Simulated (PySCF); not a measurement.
# Calibrating a computed vertical ionisation energy

Energies: ωB97X-D3(BJ)/ma-def2-TZVP (PySCF, density fitting, integration grid level 2) on PBE0-D3(BJ)/def2-SVP structures. The prefix ma- adds one diffuse s and one diffuse p function on all atoms but H.

| molecule | computed / eV | measured / eV |
| --- | --- | --- |
| hydroxymethyl, `[CH2]O` (CH3O•, doublet) | 8.13 | 8.14 |
| phenol, `Oc1ccccc1` (C6H6O) | 8.54 | 8.68 |
| cyclopropyl methyl ketone, `CC(=O)C1CC1` (C5H8O) | 9.52 | 9.48 |
| `C=CCOC` (C4H8O) | 9.92 | 9.84 |
| `C[C@@H]1O[C@H]1C` (C4H8O) | 10.13 | ? |
| ethylene glycol, `OCCO` (C2H6O2) | 10.49 | 10.55 |
| 1-propanol, `CCCO` (C3H8O) | 10.49 | 10.51 |
| oxalic acid, `O=C(O)C(=O)O` (C2H2O4) | 11.03 | 11.20 |

Question: Fit a straight line to the complete rows and predict the measured value of trans-2,3-epoxybutane, `C[C@@H]1O[C@H]1C` (C4H8O).

Answer: measured = -0.090 + 1.013·computed (7 points, rms 0.08 eV, correlation 0.997). At 10.13 this gives 10.17 eV; the measured value is 9.98 eV, so the fit is off by 0.19.

Measured values: NIST Chemistry WebBook, evaluated or the median of agreeing entries.

(trans-2,3-epoxybutane) Structures, frequencies and single points took 12 min of wall time on 1 thread of Intel Xeon Platinum 8488C (shared host), launched as `OMP_NUM_THREADS=1 python redox_run.py task.json out`.
